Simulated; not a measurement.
Results of a calculation; reference values are marked as such.
Rg, configuration [Rn] 5f14 6d10 7s1 (a chosen configuration; the ground configuration is not known).

Code: a radial shooting solver on a logarithmic mesh with Libxc functionals. Model: non-relativistic Kohn-Sham, PBE, spin-polarised, spherical densities, point nucleus; open shells are filled with parallel spins first (spin-orbit coupling, left out, can overturn this in heavy ions); relativity is left out, which matters for an element this heavy.

Energy parts (eV):
part                       energy
total                 -1090675.16
kinetic                1090494.56
electron-nucleus      -2585986.17
Hartree                 420931.00
exchange-correlation    -16114.56

Orbitals (lengths in bohr, moments of r in powers of bohr):
[
 {"orbital": "1s up", "occ.": "1", "eigenvalue (eV)": "-148347.8", "<1/r>": "110.4", "<r>": "0.01361"},
 {"orbital": "1s down", "occ.": "1", "eigenvalue (eV)": "-148347.8", "<1/r>": "110.4", "<r>": "0.01361"},
 {"orbital": "2s down", "occ.": "1", "eigenvalue (eV)": "-26730.26", "<1/r>": "26.39", "<r>": "0.05656"},
 {"orbital": "2s up", "occ.": "1", "eigenvalue (eV)": "-26730.26", "<1/r>": "26.39", "<r>": "0.05656"},
 {"orbital": "2p up", "occ.": "3", "eigenvalue (eV)": "-26021.35", "<1/r>": "26.45", "<r>": "0.04759"},
 {"orbital": "2p down", "occ.": "3", "eigenvalue (eV)": "-26021.35", "<1/r>": "26.45", "<r>": "0.04759"},
 {"orbital": "3s up", "occ.": "1", "eigenvalue (eV)": "-7173.838", "<1/r>": "10.57", "<r>": "0.1388"},
 {"orbital": "3s down", "occ.": "1", "eigenvalue (eV)": "-7173.836", "<1/r>": "10.57", "<r>": "0.1388"},
 {"orbital": "3p up", "occ.": "3", "eigenvalue (eV)": "-6812.331", "<1/r>": "10.54", "<r>": "0.1311"},
 {"orbital": "3p down", "occ.": "3", "eigenvalue (eV)": "-6812.329", "<1/r>": "10.54", "<r>": "0.1311"},
 {"orbital": "3d up", "occ.": "5", "eigenvalue (eV)": "-6136.390", "<1/r>": "10.52", "<r>": "0.1127"},
 {"orbital": "3d down", "occ.": "5", "eigenvalue (eV)": "-6136.390", "<1/r>": "10.52", "<r>": "0.1127"},
 {"orbital": "4s up", "occ.": "1", "eigenvalue (eV)": "-2006.754", "<1/r>": "4.967", "<r>": "0.2868"},
 {"orbital": "4s down", "occ.": "1", "eigenvalue (eV)": "-2006.750", "<1/r>": "4.967", "<r>": "0.2868"},
 {"orbital": "4p up", "occ.": "3", "eigenvalue (eV)": "-1828.899", "<1/r>": "4.902", "<r>": "0.2837"},
 {"orbital": "4p down", "occ.": "3", "eigenvalue (eV)": "-1828.896", "<1/r>": "4.902", "<r>": "0.2837"},
 {"orbital": "4d up", "occ.": "5", "eigenvalue (eV)": "-1494.474", "<1/r>": "4.779", "<r>": "0.2749"},
 {"orbital": "4d down", "occ.": "5", "eigenvalue (eV)": "-1494.471", "<1/r>": "4.779", "<r>": "0.2749"},
 {"orbital": "4f up", "occ.": "7", "eigenvalue (eV)": "-1023.190", "<1/r>": "4.601", "<r>": "0.2534"},
 {"orbital": "4f down", "occ.": "7", "eigenvalue (eV)": "-1023.188", "<1/r>": "4.601", "<r>": "0.2534"},
 {"orbital": "5s up", "occ.": "1", "eigenvalue (eV)": "-480.6186", "<1/r>": "2.446", "<r>": "0.5619"},
 {"orbital": "5s down", "occ.": "1", "eigenvalue (eV)": "-480.6137", "<1/r>": "2.446", "<r>": "0.5619"},
 {"orbital": "5p up", "occ.": "3", "eigenvalue (eV)": "-403.1074", "<1/r>": "2.364", "<r>": "0.5754"},
 {"orbital": "5p down", "occ.": "3", "eigenvalue (eV)": "-403.1018", "<1/r>": "2.364", "<r>": "0.5754"},
 {"orbital": "5d up", "occ.": "5", "eigenvalue (eV)": "-262.3376", "<1/r>": "2.189", "<r>": "0.6080"},
 {"orbital": "5d down", "occ.": "5", "eigenvalue (eV)": "-262.3306", "<1/r>": "2.189", "<r>": "0.6080"},
 {"orbital": "5f up", "occ.": "7", "eigenvalue (eV)": "-82.9418", "<1/r>": "1.848", "<r>": "0.6984"},
 {"orbital": "5f down", "occ.": "7", "eigenvalue (eV)": "-82.9329", "<1/r>": "1.848", "<r>": "0.6984"},
 {"orbital": "6s up", "occ.": "1", "eigenvalue (eV)": "-71.4841", "<1/r>": "1.094", "<r>": "1.192"},
 {"orbital": "6s down", "occ.": "1", "eigenvalue (eV)": "-71.4810", "<1/r>": "1.094", "<r>": "1.192"},
 {"orbital": "6p up", "occ.": "3", "eigenvalue (eV)": "-46.4745", "<1/r>": "0.9954", "<r>": "1.301"},
 {"orbital": "6p down", "occ.": "3", "eigenvalue (eV)": "-46.4571", "<1/r>": "0.9962", "<r>": "1.300"},
 {"orbital": "6d up", "occ.": "5", "eigenvalue (eV)": "-8.6642", "<1/r>": "0.7271", "<r>": "1.787"},
 {"orbital": "6d down", "occ.": "5", "eigenvalue (eV)": "-8.4882", "<1/r>": "0.7335", "<r>": "1.768"},
 {"orbital": "7s up", "occ.": "1", "eigenvalue (eV)": "-4.0090", "<1/r>": "0.3396", "<r>": "3.661"},
 {"orbital": "7s down", "occ.": "0", "eigenvalue (eV)": "-3.3560", "<1/r>": "0.3422", "<r>": "3.634"}
]

The highest occupied level is 7s up at -4.009 eV. Virial ratio -V/T = 2.00017. The spin density at the nucleus is 15.70 e/bohr^3 (1s 0.03, 2s 0.01, 3s 0.01, 4s 0.00, 5s -0.01, 6s -0.04, 7s 15.70). Summed over all electrons, <r^2> = 85.01 bohr^2, which gives a Langevin (diamagnetic) susceptibility term of -67.3 x 10^-6 cm^3/mol.

Run time: the calculation behind this took 0.41 s (wall time) on one thread (processor not recorded).
